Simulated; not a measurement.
Po LI, configuration [Ar] 3d10 4s2 4p4.

Method: scalar-relativistic Kohn-Sham, PBE, spin-unpolarised, spherical densities, point nucleus; computed with a radial shooting solver on a logarithmic mesh with Libxc functionals.

Energy parts (hartree):
total: -20356.1535
kinetic: 23428.4243
electron-nucleus: -47323.3288
Hartree: 3835.9244
exchange-correlation: -297.1734

Orbitals (lengths in bohr, moments of r in powers of bohr):
1s: occ. 2; eigenvalue (hartree) -3526.480; <1/r> 105.4; <r^2> 0.0003351
2s: occ. 2; eigenvalue (hartree) -716.1313; <1/r> 24.79; <r^2> 0.005056
2p: occ. 6; eigenvalue (hartree) -625.1333; <1/r> 21.57; <r^2> 0.004343
3s: occ. 2; eigenvalue (hartree) -243.4023; <1/r> 9.327; <r^2> 0.03157
3p: occ. 6; eigenvalue (hartree) -217.3161; <1/r> 8.406; <r^2> 0.03258
3d: occ. 10; eigenvalue (hartree) -192.5242; <1/r> 7.872; <r^2> 0.02664
4s: occ. 2; eigenvalue (hartree) -116.2678; <1/r> 4.539; <r^2> 0.1236
4p: occ. 4; eigenvalue (hartree) -106.4989; <1/r> 4.181; <r^2> 0.1331

The highest occupied level is 4p at -2898.0 eV. Summed over all electrons, <r^2> = 1.341 bohr^2, which gives a Langevin (diamagnetic) susceptibility term of -1.06 x 10^-6 cm^3/mol.

Timing: the run behind this took 0.09 s of wall time on one thread (processor not recorded).
